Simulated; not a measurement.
No+, 101 electrons, occupied as [Rn] 5f14 7s1 (the NIST ground configuration). Calculated with a radial shooting solver on a logarithmic mesh with Libxc functionals: scalar-relativistic Kohn-Sham, PBEsol, spin-unpolarised, spherical densities, point nucleus.

Unscreened Slater integrals over Kohn-Sham orbitals (eV).

F0(7s,7s): 7.2393
F0(7s,5f): 9.2090
G3(7s,5f): 0.47537
F0(7s,6p): 8.8962
G1(7s,6p): 0.98285
F0(7s,6s): 9.1210
G0(7s,6s): 0.32603
F0(5f,5f): 23.711
F2(5f,5f): 11.591
F4(5f,5f): 7.5317
F6(5f,5f): 5.5206
F0(5f,6p): 18.027
F2(5f,6p): 7.6156
G2(5f,6p): 4.8259
G4(5f,6p): 3.5481
F0(5f,6s): 21.510
G3(5f,6s): 6.5034
F0(6p,6p): 15.727
F2(6p,6p): 8.5434
F0(6p,6s): 17.495
G1(6p,6s): 10.384
F0(6s,6s): 20.334

Timing: the run behind this needed 0.23 s of wall time on one thread (processor not recorded).
